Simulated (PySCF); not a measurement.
Al₂Br₄F₂, singlet, at a GFN2-xTB geometry (such geometries of metal compounds can be far from the true shape). Base run: DF-B3LYP/3-21G run with PySCF.

The PySCF input:
```python
from pyscf import gto, scf, dft

mol = gto.Mole()
mol.atom = '''
    Al    1.44833137   -0.00456803    0.00615015
    Al   -1.44833137    0.00456803   -0.00615015
    F     0.00360269    1.15540306    0.00976137
    Br    2.33693806   -0.02457620    2.04644962
    Br    2.35434180    0.00977992   -2.02652870
    F    -0.00360269   -1.15540306   -0.00976137
    Br   -2.35434180   -0.00977992    2.02652870
    Br   -2.33693806    0.02457620   -2.04644962
'''
mol.basis = '3-21g'
mol.verbose = 4
mol.build()

mf = dft.RKS(mol)
mf.xc = 'b3lyp'
mf = mf.density_fit(auxbasis='def2-universal-jkfit')
mf.kernel()
```

Each row names what was changed in the base input (with any setting that the change needs).

```tsv
change	ΔE vs base (mEh)	SCF cycles	outcome
base	0.000	8	converged
diis_space = 4	0.000	8	converged
diis_space = 20	0.000	8	converged
conv_tol = 1e-6	0.000	7	converged
DIIS = EDIIS	-	50	not converged
solver = newton	0.000	-	converged
init_guess = huckel	0.000	9	converged
conv_tol = 1e-11	0.000	9	converged
damp = 0.5; diis_start_cycle = 5	0.000	9	converged
diis = off (with mf.max_cycle = 100)	-	100	not converged
init_guess = mod_huckel	0.000	8	converged
init_guess = vsap	0.000	11	converged
conv_tol_grad = 1e-7	0.000	10	converged
```
